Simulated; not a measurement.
The same hydrolysis along the group B, Ga, In.

Calculated with an electronic-structure code (gas phase, PBE0-D4/def2-TZVP geometries, no zero-point term in ΔE). CCSD(T)/CBS adds triple-zeta CCSD(T) − MP2 to the extrapolated MP2 energy (def2 sets, frozen cores). This one scheme is used for every species. DFT in def2-TZVPP. B3LYP here is the variant with VWN-RPA as its local correlation; programs differ in this. Elements past krypton have def2 core potentials. For Ga, In outer-core shells are correlated without core-valence functions, which leaves a few kJ/mol of doubt a bond. Scalar relativity is left out up to krypton. Each species was taken in one conformer, which may not be the lowest.

```csv
reaction,CCSD(T)/CBS(def2) (kJ/mol)
`COB(S)OC` + H₂O → `COB(O)S` + CH₃OH,7
`C[O][Ga]([SH])[O]C` + H₂O → `C[O][Ga]([OH])[SH]` + CH₃OH,?
`C[O][In]([SH])[O]C` + H₂O → `C[O][In]([OH])[SH]` + CH₃OH,-3
```

**Question.** Fill in the missing values. (An estimate is asked.)

**Answer.** The calculation gave: `C[O][Ga]([SH])[O]C` + H₂O → `C[O][Ga]([OH])[SH]` + CH₃OH: -1.6 kJ/mol.

Largest T1 diagnostic: 0.016, for `C[O][In]([OH])[SH]`.

Wall times of runs on species here: PBE0-D4/def2-TZVP relaxation (8 runs), 0.8 s to 2.2 min each. They ran on 2 threads of AMD EPYC 7R13 (where recorded), plus one NVIDIA H100 GPU for 6 of the runs. Some shared hosts and GPUs; development build.
